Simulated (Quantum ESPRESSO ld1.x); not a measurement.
ld1.x (Quantum ESPRESSO 7.5) input

```
 &input
    zed=100.0,
    iswitch=1,
    rel=2,
    dft='REVPBE',
    config='[Hg] 5f13 6p5',
    rel_dist='energy',
    lsmall=.true.,
    prefix='ld1',
    max_out_wfc=37,
    file_charge='ld1.rho',
 /
```

It prints (banner and zero overlaps left out):

```
     Program LD1 v.7.5 starts

     --------------------------- All-electron run ----------------------------

     dirac relativistic calculation

     atomic number is100.00
     dft =REVPBE   lsd =0 sic =0 latt =0  beta=0.20 tr2=1.0E-14
     Exchange-correlation= REVPBE
                           (   1   4   4   4   0   0   0)
     mesh =2153 r(mesh) = 100.56757 a.u. xmin = -8.00 dx = 0.00800
     1 Ry =  13.60569312 eV, c = 137.03599908

     n l j   nl                  e(Ry)          e(Ha)          e(eV)
     Spin orbit split results
     1 0 0.5 1S 1( 2.00)    -10479.6566     -5239.8283   -142582.9911
     2 0 0.5 2S 1( 2.00)     -2022.5457     -1011.2728    -27518.1361
     2 1 0.5 2P 1( 2.00)     -1953.9579      -976.9790    -26584.9517
     2 1 1.5 2P 1( 4.00)     -1523.5279      -761.7640    -20728.6537
     3 0 0.5 3S 1( 2.00)      -524.1713      -262.0856     -7131.7134
     3 1 0.5 3P 1( 2.00)      -493.2713      -246.6356     -6711.2978
     3 1 1.5 3P 1( 4.00)      -391.9151      -195.9576     -5332.2769
     4 0 0.5 4S 1( 2.00)      -140.3148       -70.1574     -1909.0806
     4 1 0.5 4P 1( 2.00)      -126.1104       -63.0552     -1715.8188
     4 1 1.5 4P 1( 4.00)       -98.5975       -49.2987     -1341.4871
     3 2 1.5 3D 1( 4.00)      -345.2161      -172.6080     -4696.9040
     3 2 2.5 3D 1( 6.00)      -325.7835      -162.8917     -4432.5101
     5 0 0.5 5S 1( 2.00)       -32.8189       -16.4094      -446.5235
     5 1 0.5 5P 1( 2.00)       -26.9901       -13.4950      -367.2189
     5 1 1.5 5P 1( 4.00)       -19.8848        -9.9424      -270.5459
     4 2 1.5 4D 1( 4.00)       -76.7157       -38.3579     -1043.7707
     4 2 2.5 4D 1( 6.00)       -71.8419       -35.9209      -977.4586
     6 0 0.5 6S 1( 2.00)        -5.3830        -2.6915       -73.2399
     5 2 1.5 5D 1( 4.00)       -11.5002        -5.7501      -156.4679
     5 2 2.5 5D 1( 6.00)       -10.4558        -5.2279      -142.2587
     4 3 2.5 4F 1( 6.00)       -43.0053       -21.5027      -585.1172
     4 3 3.5 4F 1( 8.00)       -41.6519       -20.8259      -566.7025
     5 3 2.5 5F 1( 6.00)        -1.3867        -0.6933       -18.8668
     5 3 3.5 5F 1( 7.00)        -1.2476        -0.6238       -16.9746
     6 1 0.5 6P 1( 2.00)        -3.6809        -1.8404       -50.0808
     6 1 1.5 6P 1( 3.00)        -2.6219        -1.3110       -35.6733
     Averaged results
     1 0     1S 1( 2.00)    -10479.6566     -5239.8283   -142582.9911
     2 0     2S 1( 2.00)     -2022.5457     -1011.2728    -27518.1361
     2 1     2P 1( 6.00)     -1667.0046      -833.5023    -22680.7530
     3 0     3S 1( 2.00)      -524.1713      -262.0856     -7131.7134
     3 1     3P 1( 6.00)      -425.7005      -212.8503     -5791.9505
     4 0     4S 1( 2.00)      -140.3148       -70.1574     -1909.0806
     4 1     4P 1( 6.00)      -107.7684       -53.8842     -1466.2643
     3 2     3D 1(10.00)      -333.5565      -166.7783     -4538.2677
     5 0     5S 1( 2.00)       -32.8189       -16.4094      -446.5235
     5 1     5P 1( 6.00)       -22.2532       -11.1266      -302.7703
     4 2     4D 1(10.00)       -73.7914       -36.8957     -1003.9834
     6 0     6S 1( 2.00)        -5.3830        -2.6915       -73.2399
     5 2     5D 1(10.00)       -10.8736        -5.4368      -147.9424
     4 3     4F 1(14.00)       -42.2319       -21.1160      -574.5945
     5 3     5F 1(13.00)        -1.3072        -0.6536       -17.7855
     6 1     6P 1( 5.00)        -2.9749        -1.4875       -40.4758

     final scf error:  7.5E-15 reached in  29 iterations

     Etot =  -69845.110178 Ry,  -34922.555089 Ha, -950291.135219 eV

     Ekin =   90597.416886 Ry,   45298.708443 Ha, 1232640.651886 eV
     Encl = -184957.266360 Ry,  -92478.633180 Ha,-2516471.806963 eV
     Eh   =   25639.064944 Ry,   12819.532472 Ha,  348837.249583 eV
     Exc  =   -1124.325647 Ry,    -562.162824 Ha,  -15297.229725 eV

     normalization and overlap integrals

     s(1S/1S) =  1.000000  <r> =   0.0120  <r2> =    0.0002  r(max) =   0.0069
     s(2S/2S) =  1.000000  <r> =   0.0494  <r2> =    0.0030  r(max) =   0.0422
     s(2P/2P) =  1.000000  <r> =   0.0395  <r2> =    0.0020  r(max) =   0.0302
     s(2P/2P) =  1.000000  <r> =   0.0509  <r2> =    0.0032  r(max) =   0.0396
     s(3S/3S) =  1.000000  <r> =   0.1292  <r2> =    0.0193  r(max) =   0.1204
     s(3P/3P) =  1.000000  <r> =   0.1208  <r2> =    0.0172  r(max) =   0.1111
     s(3P/3P) =  1.000000  <r> =   0.1412  <r2> =    0.0232  r(max) =   0.1304
     s(4S/4S) =  1.000000  <r> =   0.2787  <r2> =    0.0879  r(max) =   0.2679
     s(4P/4P) =  1.000000  <r> =   0.2759  <r2> =    0.0869  r(max) =   0.2636
     s(4P/4P) =  1.000000  <r> =   0.3147  <r2> =    0.1125  r(max) =   0.2996
     s(3D/3D) =  1.000000  <r> =   0.1211  <r2> =    0.0172  r(max) =   0.1001
     s(3D/3D) =  1.000000  <r> =   0.1270  <r2> =    0.0188  r(max) =   0.1051
     s(5S/5S) =  1.000000  <r> =   0.5670  <r2> =    0.3597  r(max) =   0.5416
     s(5P/5P) =  1.000000  <r> =   0.5846  <r2> =    0.3841  r(max) =   0.5548
     s(5P/5P) =  1.000000  <r> =   0.6666  <r2> =    0.4991  r(max) =   0.6305
     s(4D/4D) =  1.000000  <r> =   0.3084  <r2> =    0.1096  r(max) =   0.2856
     s(4D/4D) =  1.000000  <r> =   0.3195  <r2> =    0.1173  r(max) =   0.2973
     s(6S/6S) =  1.000000  <r> =   1.2605  <r2> =    1.7778  r(max) =   1.1489
     s(5D/5D) =  1.000000  <r> =   0.7298  <r2> =    0.6053  r(max) =   0.6669
     s(5D/5D) =  1.000000  <r> =   0.7580  <r2> =    0.6533  r(max) =   0.6885
     s(4F/4F) =  1.000000  <r> =   0.3022  <r2> =    0.1062  r(max) =   0.2473
     s(4F/4F) =  1.000000  <r> =   0.3075  <r2> =    0.1098  r(max) =   0.2513
     s(5F/5F) =  1.000000  <r> =   1.1166  <r2> =    1.5522  r(max) =   0.8211
     s(5F/5F) =  1.000000  <r> =   1.1639  <r2> =    1.7025  r(max) =   0.8410
     s(6P/6P) =  1.000000  <r> =   1.4088  <r2> =    2.2367  r(max) =   1.2446
     s(6P/6P) =  1.000000  <r> =   1.6886  <r2> =    3.2189  r(max) =   1.4723

     ------------------------ End of All-electron run ------------------------
```

Run on one thread of a shared host, so times are rough (Intel(R) Xeon(R) Processor @ 2.60GHz): 0.75 s of CPU time, 1.7 s wall, 29 iterations on 2153 mesh points.
